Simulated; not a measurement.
Effect of the nuclear size on the rutherfordium ion Rf+, [Rn] 5f14 6d1 7s2. All-electron calculation, Dirac Kohn-Sham, PBE, spin-unpolarised, spherical densities, finite nucleus; open shells are shared between the two j in proportion to 2j + 1; Fermi nuclear charge, rms radius 5.95 fm. Program: a radial shooting solver on a logarithmic mesh with Libxc functionals. The rms radius is varied about that value; shifts are against it.

rms radius (fm)	total energy shift (eV)	density at nucleus (e/bohr^3)	1s1/2 shift (meV)	2s1/2 shift (meV)	6s1/2 shift (meV)	6p1/2 shift (meV)	7s1/2 shift (meV)	6d5/2 shift (meV)	7p1/2 (empty) shift (meV)
5.2745	-257	1.885e+07	-95100	-18400	-68.3	-2.27	-5.88	3.82	1.40
5.7151	-91.0	1.773e+07	-33700	-6510	-24.2	-0.809	-2.08	1.35	0.494
5.9532	0	1.719e+07	0.000	0.000	0.000	0.000	0.000	0.000	0.000
6.5128	217	1.605e+07	80500	15500	57.7	1.96	4.96	-3.23	-1.18
7.1974	489	1.486e+07	181000	34900	130	4.45	11.2	-7.28	-2.64

Slopes of the eigenvalues against <r^2> in GHz/fm^2, as finite differences over the two radii next to the reference (eigenvalue slopes, not the field-shift constants of lines): 1s1/2 2830000, 2s1/2 546000, 6s1/2 2030, 6p1/2 68.5, 7s1/2 175, 6d5/2 -114, 7p1/2 (empty) -41.4.

Cost: 5 timed runs behind this took 0.18 to 0.19 s of wall time each (median 0.19 s), on one thread (processor not recorded).
